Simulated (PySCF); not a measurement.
# Spinor energies of Pa⁴⁶⁺ (protactinium, charge +46)

Start: [Kr] 4d9; 4d3/2 filled at m_j = -1/2, +1/2, +3/2; 4d5/2 filled at m_j = -5/2, -3/2, -1/2, +1/2, +3/2, +5/2. Calculated with PySCF 2.14 in an uncontracted even-tempered set (16 s from 6.3 bohr⁻², ratio 2.8; 14 p from 8.2 bohr⁻², ratio 2.8; 9 d from 8.2 bohr⁻², ratio 2.8; 3 f from 36 bohr⁻², ratio 3): generalised Hartree-Fock with the X2C-1e Hamiltonian and a Gaussian nucleus; one run each with spin-orbit coupling (SO) screened by Boettger's factors, then bare. This is a chosen level, not necessarily the ground level.

```
spinor shell  electrons  ε, screened SO (eV)  ε, bare SO (eV)  weight of nominal j (bare SO)  rms radius, bare SO (bohr)
       1s1/2          2            -115361.3        -115357.3                          1.000                      0.0155
       2s1/2          2             -23385.7         -23384.4                          1.000                      0.0630
       2p1/2          2             -22595.8         -22675.3                          1.000                      0.0526
       2p3/2          4             -18970.9         -18950.7                          1.000                      0.0623
       3s1/2          2              -7527.7          -7527.4                          1.000                       0.159
       3p1/2          2              -7173.2          -7191.5                          1.000                       0.151
       3d3/2          4              -5763.3          -5777.0                          1.000                       0.147
       3d5/2          6              -5590.1          -5581.7                          1.000                       0.152
       4s1/2          2              -3285.0          -3284.9                          1.000                       0.329
       4p1/2          2              -3120.1          -3125.8                          1.000                       0.327
       4p3/2          4              -2851.5          -2849.9                          1.000                       0.363
       4d3/2          3              -2608.6          -2612.9                          1.000                       0.344
       4d5/2          6              -2554.7          -2552.2                          1.000                       0.354
```

Q: Where does 3p3/2 lie, and what is the 3p spin-orbit splitting (bare SO)?

A: At -6310.2 eV, 881.35 eV above 3p1/2.

```csv
quantity,screened SO,bare SO
E (hartree),-25862.20622,-25866.37440
M_J,3/2,3/2
⟨J²⟩,3.750,3.750
⟨L²⟩,6.221,6.234
⟨S²⟩,0.970,0.984
```

Each row is a mean over spinors that exchange with the open shell spreads, by up to 16.724 eV (4p1/2).

Breit and QED terms are absent; they matter most for the inner s and p1/2 levels.

Densities and radii are taken from the X2C orbitals without a picture-change correction, which distorts them close to the nucleus.
